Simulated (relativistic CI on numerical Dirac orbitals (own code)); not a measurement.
**What each ingredient does to the levels of Mt⁸⁰⁺**

Base calculation: Dirac-Coulomb-Breit CI, orbitals from a KLI potential per configuration, model QED, unscaled Slater integrals.

Configuration list (outside the closed core [Ar]): 3d10.4s, 3d10.4p, 3d10.4d, 3d10.4f, 3d10.5s, 3d10.5p, 3d10.5d, 3d10.5f, 3d9.4s2, 3d10.5g, 3d9.4p2, 3d8.4s.4p2, 3d10.6s, 3d9.4p.4d, 3d9.4s.4p, 3d10.6p. Levels of other configurations are missing.

The lowest level and the first level of each name with at least 55 % of one term (blank where a level has no safe partner in the second run):

| Level | Base (eV) | Shift (eV) |
| --- | --- | --- |
| 3d10.4s 2S_1/2 | 0.00 | 0.00 |
| 3d10.4p 2P°_1/2 | 199.06 | +0.03 |
| 3d10.4p 2P°_3/2 | 1033.91 | +0.04 |
| 3d10.4d 2D_3/2 | 1308.38 | -0.22 |
| 3d10.4d 2D_5/2 | 1462.45 | -0.22 |
| 3d10.4f 2F°_5/2 | 1741.19 | -0.67 |
| 3d10.4f 2F°_7/2 | 1790.49 | -0.67 |
| 3d10.5s 2S_1/2 | 3012.92 | -0.75 |
| 3d10.5p 2P°_1/2 | 3110.35 | -0.69 |
| 3d10.5p 2P°_3/2 | 3509.10 | -0.73 |
| 3d10.5d 2D_3/2 | 3642.48 | -0.80 |
| 3d10.5d 2D_5/2 | 3718.75 | -0.81 |
| 3d9.4s2 2D_5/2 | 3752.96 | -1.81 |
| 3d10.5f 2F°_5/2 | 3844.33 | -1.02 |
| 3d10.5f 2F°_7/2 | 3871.45 | -1.02 |
| 3d10.5g 2G_7/2 | 3941.24 | -1.29 |
| 3d10.5g 2G_9/2 | 3953.89 | -1.29 |
| 3d9.4s2 2D_3/2 | 4170.10 | -1.21 |
| 3d9.4s.4p 4F°_3/2 | 4344.63 | -1.41 |
| 3d10.6s 2S_1/2 | 4524.12 | -0.94 |
| 3d10.6p 2P°_1/2 | 4578.29 | -0.86 |
| 3d9.4s.4p 4F°_9/2 | 4764.52 | -1.43 |

At this charge energies of transitions that change n are usually good to better than 1 %, and those within a shell (Δn = 0) to a few per cent.

**Question.** One thing was changed in a second run, which moved the levels as shown. Which?
A. configuration mixing switched off
B. QED terms removed
C. Breit term removed
D. one mean potential for all configurations

**Answer.** D. One mean potential for all configurations. One potential for all configurations removes the relaxation of the orbitals, which moves whole configurations and changes the integrals a little.

LS names give the leading component of a level, which can be under half, so a name can repeat, a term be missing and a line seem to break the LS rules.

Timing: of two timed runs behind this, the shorter took 0.62 s of wall time and the longer 1 s, on one thread (processor not recorded).
